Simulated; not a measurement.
At, 85 electrons, occupied as [Xe] 4f14 5d10 6s1.5 6p5.5 (fractional occupations, a model configuration).

All-electron calculation, scalar-relativistic Kohn-Sham, PBE, spin-polarised, spherical densities, finite nucleus; open shells are filled with parallel spins first (spin-orbit coupling, left out, can overturn this in heavy ions); Fermi nuclear charge, rms radius 5.5391 fm. Program: a radial shooting solver on a logarithmic mesh with Libxc functionals.

Energy parts (eV):
part                       energy
total                  -622044.35
kinetic                 710133.34
electron-nucleus      -1558155.07
Hartree                 237161.11
exchange-correlation    -11183.73

Orbitals (lengths in bohr, moments of r in powers of bohr):
1s up: occ. 1; eigenvalue (eV) -95858.00; <1/r> 107.2
1s down: occ. 1; eigenvalue (eV) -95857.97; <1/r> 107.2
2s up: occ. 1; eigenvalue (eV) -17380.56; <1/r> 25.21
2s down: occ. 1; eigenvalue (eV) -17380.55; <1/r> 25.21
2p up: occ. 3; eigenvalue (eV) -14788.80; <1/r> 21.86
2p down: occ. 3; eigenvalue (eV) -14788.78; <1/r> 21.86
3s up: occ. 1; eigenvalue (eV) -4241.476; <1/r> 9.337
3s down: occ. 1; eigenvalue (eV) -4241.458; <1/r> 9.337
3p up: occ. 3; eigenvalue (eV) -3505.749; <1/r> 8.373
3p down: occ. 3; eigenvalue (eV) -3505.730; <1/r> 8.373
3d up: occ. 5; eigenvalue (eV) -2787.949; <1/r> 7.833
3d down: occ. 5; eigenvalue (eV) -2787.933; <1/r> 7.833
4s up: occ. 1; eigenvalue (eV) -999.5949; <1/r> 4.040
4s down: occ. 1; eigenvalue (eV) -999.5667; <1/r> 4.040
4p up: occ. 3; eigenvalue (eV) -758.5290; <1/r> 3.612
4p down: occ. 3; eigenvalue (eV) -758.4979; <1/r> 3.612
4d up: occ. 5; eigenvalue (eV) -489.5919; <1/r> 3.255
4d down: occ. 5; eigenvalue (eV) -489.5563; <1/r> 3.255
4f up: occ. 7; eigenvalue (eV) -195.3873; <1/r> 2.883
4f down: occ. 7; eigenvalue (eV) -195.3484; <1/r> 2.883
5s up: occ. 1; eigenvalue (eV) -187.2154; <1/r> 1.741
5s down: occ. 1; eigenvalue (eV) -187.1435; <1/r> 1.741
5p up: occ. 3; eigenvalue (eV) -117.7105; <1/r> 1.498
5p down: occ. 3; eigenvalue (eV) -117.6261; <1/r> 1.499
5d up: occ. 5; eigenvalue (eV) -40.4977; <1/r> 1.170
5d down: occ. 5; eigenvalue (eV) -40.2977; <1/r> 1.173
6s up: occ. 1; eigenvalue (eV) -20.1255; <1/r> 0.6639
6s down: occ. 0.5; eigenvalue (eV) -19.4893; <1/r> 0.6642
6p up: occ. 3; eigenvalue (eV) -7.2462; <1/r> 0.4919
6p down: occ. 2.5; eigenvalue (eV) -6.6931; <1/r> 0.4860

The highest occupied level is 6p down at -6.693 eV. The density falls to 0.001 e/bohr^3 at r = 4.67 bohr.

The run behind this took 0.2 s on one thread (processor not recorded).
